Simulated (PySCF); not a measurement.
Species: 3,4-difluoro-2H-oxete, C$_{3}$H$_{2}$F$_{2}$O, charge 0, multiplicity 1. 
Structure (B3LYP-D3(BJ)/def2-TZVP (unnamed code) minimum search):
```xyz
8

F      0.3162     1.9561     0.2651
C     -0.1072     0.7109     0.0928
C      0.4181    -0.4980    -0.0596
F      1.5755    -1.0970    -0.1210
O     -0.7465    -1.2218    -0.1743
C     -1.4652     0.0739    -0.0133
H     -2.0781     0.0420     0.8852
H     -2.0498     0.2804    -0.9075
```

Dispersion corrections to the total energy (kcal/mol) from the dftd3 and dftd4 libraries through PySCF: D3(BJ) without and D4 with the three-body term, each with the damping fitted for the functional named.

```tsv
functional	D3(BJ)	D4
HF	-27.30	[?]
PW6B95	[?]	-2.87
PBE0	-2.51	-2.67
revPBE	[?]	-11.72
HSE06	-1.79	-2.45
TPSS	-3.72	-4.39
BLYP	-6.37	-7.40
```

**Question.** Some entries are withheld; supply them.

**Answer.** 
- HF, D4: -12.99
- PW6B95, D3(BJ): -1.35
- revPBE, D3(BJ): -7.99
